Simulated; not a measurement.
`Cl[SiH](Cl)Cl` + `O[SiH](O)C[SiH](O)Cl` → `O[SiH](O)C[SiH](Cl)Cl` + `O[SiH](Cl)Cl`  (redistribution)

Isolated molecules relaxed with PBE0-D4/def2-TZVP; ΔE leaves out vibrations. CBS: MP2 limit from def2 TZ/QZ plus the TZ coupled-cluster correction, frozen cores. This one scheme is used for every species. DFT in def2-TZVPP. One conformer a species, not always the lowest.

| level | ΔE (eV) |
| --- | --- |
| PBE0-D4 | 0.04 |
| ωB97M-V | 0.04 |
| PBE | 0.04 |
| HF/def2-TZVPP | -0.06 |
| MP2/def2-TZVPP | 0.03 |
| SCS-MP2/def2-TZVPP | 0.01 |
| HF/CBS(def2) | -0.06 |
| MP2/CBS(def2) | 0.03 |

Task: What does CCSD(T)/CBS give? (Estimate.)

Result: The calculation gave: +0.03 eV. The listed levels differ from it by 0.01, 0.01, 0.01, -0.09, 0.00, -0.02, -0.09, 0.00 eV.

Largest T1 diagnostic among the species: 0.011.

In def2-TZVPP, CCSD(T) changes the Hartree–Fock value by +0.09 eV (the triples alone add +0.02 eV) and MP2 changes it by +0.09 eV.

CCSD(T)/CBS has its own doubt, a few kJ/mol and more with outer-core shells, so smaller differences from it don't rank the levels.

Wall-clock times of runs on species here: PBE0-D4/def2-TZVP relaxation (4 runs), 6.5 to 97 s each. They ran on 2 to 4 threads of AMD EPYC 7R13 or Arm Neoverse V2 (where recorded), plus one NVIDIA H100 GPU for 2 of the runs. Some shared hosts and GPUs; development build.
